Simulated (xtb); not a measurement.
Input for xtb:
```
$ xtb coord --gfn 2 --json

# file coord
$coord
      1.8373321261      -2.4942482647      -0.9401183569  f
     -0.0000000000       0.0000000000       0.0000000000  se
      2.3238606740       2.0581811869      -0.9189385332  f
     -2.3238606740      -2.0581811869       0.9189385332  f
     -1.3056678288       0.1533038051      -2.9584819938  f
      1.3056678288      -0.1533038051       2.9584819938  f
     -1.8373321261       2.4942482647       0.9401183569  f
$end
```

**Question.** What does this run give for the HOMO-LUMO gap, dipole moment, partial charges in atom order, total energy?

**Answer.** 
* **HOMO-LUMO gap**: 8.09 eV
* **dipole moment**: 0.00 D
* **partial charges in atom order**: F1 -0.20, Se2 1.22, F3 -0.20, F4 -0.20, F5 -0.20, F6 -0.20, F7 -0.20
* **total energy**: -31.5321 Eh
